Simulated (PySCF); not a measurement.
States of one metal complex from SC-NEVPT2 in the d shell, PySCF, above the ground state:

| 2S+1 | degeneracy | energy / cm⁻¹ | f (electric dipole) |
| --- | --- | --- | --- |
| 5 | 2 | 0 | – |
| 5 | 1 | 11835 | 2.5e-04 |
| 5 | 2 | 12807 | 5.7e-05 |
| 3 | 2 | 18640 | – |
| 3 | 1 | 20964 | – |
| 3 | 1 | 21193 | – |
| 3 | 1 | 21207 | – |
| 3 | 2 | 21379 | – |
| 3 | 2 | 22387 | – |
| 3 | 2 | 24398 | – |
| 3 | 2 | 24488 | – |
| 3 | 1 | 24594 | – |

Which of these complexes, all computed at model or optimised geometries, gave the data?
A. [Cr(CN)5]3- (d4, trigonal bipyramidal)
B. [Mn(NCH)3]3+ (d4, trigonal planar)
C. CoF3 (d6, trigonal planar)
D. [CrBr4]2- (d4, distorted tetrahedral)

B. [Mn(NCH)3]3+ (d4, trigonal planar) has 5E', then 5A1' at 11835, 5E'' at 12807 cm⁻¹ (NEVPT2). The others: [CrBr4]2- (d4, distorted tetrahedral) has 5B2, then 5B1 at 7935, 5E at 8228 cm⁻¹ (NEVPT2); [Cr(CN)5]3- (d4, trigonal bipyramidal) has 5A1, then 3B1 at 13267, 3A2 at 13577 cm⁻¹ (NEVPT2); CoF3 (d6, trigonal planar) has 5A1', then 5E'' at 3303, 3E' at 17238 cm⁻¹ (NEVPT2).

On [Mn(NCH)3]3+: The geometry is a model, and the complex may not exist in this form. The ground state is orbitally degenerate in this regular structure, which would distort (Jahn–Teller). NEVPT2 lifts 5A1' from 10116 to 11835 cm⁻¹; on the d shell alone such lifts tend to overshoot. NEVPT2 on the d shell alone tends to put d–d bands too high for such charged or covalently bound ions.

Run times: 4 timed runs behind this (inputs of 4 to 11 atoms) took 8 to 39 s of wall time each, on one thread of Arm Neoverse V1 or Intel Xeon 6975P-C. The hosts were shared, so the times are rough.
